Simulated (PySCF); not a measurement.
## Ac(58+): ionisation energy

Ac(58+) [Ar] 3d10 4s2 4p1 [4p1/2^1, M_J = 1/2] → Ac(59+) [Ar] 3d10 4s2, as a difference of total energies. Calculation: PySCF 2.14, in an even-tempered Gaussian basis (16 s from 9.9 bohr⁻², ratio 2.8; 13 p from 13 bohr⁻², ratio 2.8; 8 d from 23 bohr⁻², ratio 2.8; 4 f from 52 bohr⁻², ratio 3); the two-component X2C-1e Hamiltonian. Correlated levels: [Ne] frozen; the 72 highest virtual spinors dropped. "Screened" scales the spin-orbit matrix elements by Boettger's factors to mimic the two-electron term; Breit and QED terms are absent.

```
                    method  ionisation energy (eV)
           GHF (spin-free)                  3693.3
          GMP2 (spin-free)                  3694.2
 GHF (screened spin-orbit)                  3883.1
GMP2 (screened spin-orbit)                  3883.7
```

Breit and QED terms and the two-electron picture change are absent.

The spin-free rows lack the spin-orbit shift.

For comparison: 3893 ± 6 eV (theoretical estimate listed by NIST; NIST Atomic Spectra Database, ionization energies).
